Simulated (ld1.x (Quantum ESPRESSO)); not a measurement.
Logarithmic derivatives: manganese (Mn), PAW

- Element: manganese
- Generator: ld1.x (Quantum ESPRESSO) 7.5
- Type: PAW
- Functional: Wu–Cohen
- Relativity: scalar-relativistic
- Frozen core: [Ne]
- Valence charge: 15
- Reference configuration: 3s2 3p6 3d5 4s0.5 4p0 (charge +1.5)
- Partial waves: 3s (bound): rcut 1.15, rcutus 1.30 bohr; 4s (bound): rcut 1.15, rcutus 1.30 bohr; 3p (bound): rcut 1.30, rcutus 1.80 bohr; 4p (bound, empty): rcut 1.30, rcutus 1.80 bohr; 3d (bound): rcut 1.25, rcutus 1.50 bohr; 3d channel at -1.05 Ry: rcut 1.25, rcutus 1.50 bohr
- Local potential: all-electron potential smoothed inside 1.60 bohr (lloc = -1)
- Core correction: Bessel-smoothed model core, default radius (core density twice the valence density)
- Augmentation charge: PSQ, inside the norm-conserving radii

The phase is arctan(r·u′/u) with u = r·R(r), unwrapped; energies in Ry, scanned from -9 to 5 Ry. A pole is an energy at which the radial function vanishes at the test radius. The pseudo phase is shifted by a multiple of π to meet the all-electron one at the reference energy, and phase errors are pseudo minus all-electron; the curves can meet again beyond the range given. Levels narrower than the energy grid can be missing from the lists of poles.

```json
{"channel": "s", "radius (bohr)": "1.94", "reference energy (Ry)": "-1.14", "poles, all-electron": "-7.12, 4.89", "poles, pseudo": "-7.12, 4.75", "unbroken range about the reference energy with phases within 0.05 rad": "the whole range", "phase error 1 Ry above the reference energy (rad)": "-0.001"}
{"channel": "p", "radius (bohr)": "1.94", "reference energy (Ry)": "-0.76", "poles, all-electron": "-4.74", "poles, pseudo": "-4.74, 4.67", "unbroken range about the reference energy with phases within 0.05 rad": "below 0.8", "phase error 1 Ry above the reference energy (rad)": "-0.012"}
{"channel": "d", "radius (bohr)": "1.94", "reference energy (Ry)": "-1.43", "poles, all-electron": "-0.90", "poles, pseudo": "-0.90", "unbroken range about the reference energy with phases within 0.05 rad": "the whole range", "phase error 1 Ry above the reference energy (rad)": "-0.000"}
```

Phases in the s channel:

| E (Ry) | all-electron | pseudo |
| --- | --- | --- |
| -9.00 | 1.348 | 1.348 |
| -8.76 | 1.340 | 1.340 |
| -8.52 | 1.329 | 1.329 |
| -8.28 | 1.314 | 1.314 |
| -8.04 | 1.290 | 1.290 |
| -7.80 | 1.246 | 1.246 |
| -7.56 | 1.112 | 1.112 |
| -7.32 | -0.770 | -0.770 |
| -7.08 | -1.604 | -1.604 |
| -6.84 | -1.697 | -1.697 |
| -6.60 | -1.734 | -1.734 |
| -6.36 | -1.757 | -1.757 |
| -6.12 | -1.773 | -1.773 |
| -5.88 | -1.787 | -1.787 |
| -5.64 | -1.799 | -1.799 |
| -5.40 | -1.811 | -1.811 |
| -5.16 | -1.822 | -1.822 |
| -4.92 | -1.834 | -1.834 |
| -4.68 | -1.846 | -1.846 |
| -4.44 | -1.859 | -1.859 |
| -4.20 | -1.873 | -1.873 |
| -3.96 | -1.889 | -1.889 |
| -3.72 | -1.906 | -1.906 |
| -3.48 | -1.925 | -1.925 |
| -3.24 | -1.946 | -1.946 |
| -3.00 | -1.971 | -1.971 |
| -2.76 | -1.999 | -2.000 |
| -2.52 | -2.033 | -2.033 |
| -2.28 | -2.073 | -2.074 |
| -2.04 | -2.123 | -2.123 |
| -1.80 | -2.183 | -2.183 |
| -1.56 | -2.260 | -2.260 |
| -1.32 | -2.360 | -2.360 |
| -1.08 | -2.491 | -2.491 |
| -0.84 | -2.664 | -2.664 |
| -0.60 | -2.888 | -2.888 |
| -0.36 | -3.156 | -3.156 |
| -0.12 | -3.439 | -3.440 |
| 0.12 | -3.697 | -3.698 |
| 0.36 | -3.906 | -3.907 |
| 0.60 | -4.066 | -4.068 |
| 0.84 | -4.187 | -4.189 |
| 1.08 | -4.280 | -4.282 |
| 1.32 | -4.352 | -4.354 |
| 1.56 | -4.410 | -4.412 |
| 1.80 | -4.456 | -4.458 |
| 2.04 | -4.495 | -4.497 |
| 2.28 | -4.527 | -4.530 |
| 2.52 | -4.555 | -4.558 |
| 2.76 | -4.580 | -4.582 |
| 3.00 | -4.601 | -4.604 |
| 3.24 | -4.620 | -4.623 |
| 3.48 | -4.637 | -4.640 |
| 3.72 | -4.652 | -4.656 |
| 3.96 | -4.666 | -4.671 |
| 4.20 | -4.679 | -4.684 |
| 4.44 | -4.691 | -4.697 |
| 4.68 | -4.703 | -4.709 |
| 4.92 | -4.714 | -4.720 |

Cost: the calculation behind this took 1.3 s on one thread (processor not recorded).
